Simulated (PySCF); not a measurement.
NICS in rings of unrelated molecules.

NICS = −σ at a ghost point: NICS(0) at the centroid of the ring atoms, NICS(1) 1 Å to either side along the normal of their mean plane, zz for the tensor component along that normal. Level: GIAO PBE0/pcSseg-1 (PySCF, non-relativistic, gas phase) on the GFN2-xTB geometries, one conformer each. Atom numbers follow the mapped SMILES.

Question: Order these rings by mean NICS(1)zz, lowest (most negative) first (ppm).
A. ring C2–C3–C4–C5–Si7 in `[O:1]=[C:2]1[CH2:3][CH2:4][C:5](=[O:6])[SiH2:7]1`
B. ring C5–C6–C7–C8–C9–N10 in `[SiH3:1][C:2](=[C:3]=[S:4])[c:5]1[cH:6][cH:7][cH:8][cH:9][n:10]1`
C. ring C3–Si7–C8 in `[CH2:1]=[CH:2][C@@:3]1([O:4][CH2:5][CH3:6])[SiH2:7][C@@H:8]1[CH3:9]`
D. ring C3–C4–P5–C10 in `[CH3:1][CH2:2][CH:3]1[CH2:4][P:5]([C:6]([F:7])([F:8])[F:9])[CH2:10]1`
E. ring N3–N4–C5–C7–N9 in `[CH3:1][CH2:2][n:3]1[n:4][c:5]([CH3:6])[c:7]([Cl:8])[n:9]1`
F. ring C3–C4–C5–C6–C7 in `[CH3:1][CH2:2][C@H:3]1[CH2:4][CH2:5][CH2:6][C:7]1=[S:8]`
G. ring C2–C3–O4–C5–C6–C7 in `[CH3:1][C@@H:2]1[CH2:3][O:4][CH2:5][CH2:6][C:7]1=[O:8]`

Answer: E (-29.2), B (-24.6), C (-16.2), F (-2.2), A (-0.8), G (1.2), D (5.5).

| SMILES | ring | NICS(0) | NICS(1) | NICS(1)zz | HOMA | rms pucker (Å) | ring atoms with four or more neighbours |
| --- | --- | --- | --- | --- | --- | --- | --- |
| CCn1nc(C)c(Cl)n1 | 5-membered ring with 3 N; formal bonds all aromatic | -12.4 | -12.4 | -29.2 | 0.98 | 0.00 | 0 |
| [SiH3]C(=C=S)c1ccccn1 | 6-membered ring with N; formal bonds all aromatic | -6.5 | -10.1 | -24.6 | 0.99 | 0.00 | 0 |
| C=C[C@@]1(OCC)[SiH2][C@@H]1C | 3-membered ring with Si; formal bonds all single | -26.7 | -7.4 | -16.2 | – | 0.00 | 3 |
| CC[C@H]1CCCC1=S | 5-membered carbocycle; formal bonds all single | 2.4 | -2.7 | -2.2 | – | 0.16 | 4 |
| O=C1CCC(=O)[SiH2]1 | 5-membered ring with Si; formal bonds all single | 9.1 | 0.5 | -0.8 | – | 0.14 | 3 |
| C[C@@H]1COCCC1=O | 6-membered ring with O; formal bonds all single | -1.2 | -1.7 | 1.2 | – | 0.23 | 4 |
| CCC1CP(C(F)(F)F)C1 | 4-membered ring with P; formal bonds all single | 2.9 | 0.5 | 5.5 | – | 0.06 | 3 |

NICS(0) gives another order. The isotropic NICS(1) gives another order. HOMA uses Krygowski's 1993 parameters; it is left out where a ring has a four-coordinate atom, a triple bond, no multiple bond or a kind of bond without parameters. NICS(1) and NICS(1)zz are means over the two faces.

Timing: 7 timed runs behind this (PBE0/pcSseg-1 NMR shielding; inputs of 13 to 23 atoms) took 24 to 69 s of wall time each (median 39 s), on one thread of various AMD EPYC, Arm Neoverse and Intel Xeon processors (where recorded). Some machines were shared with other jobs.
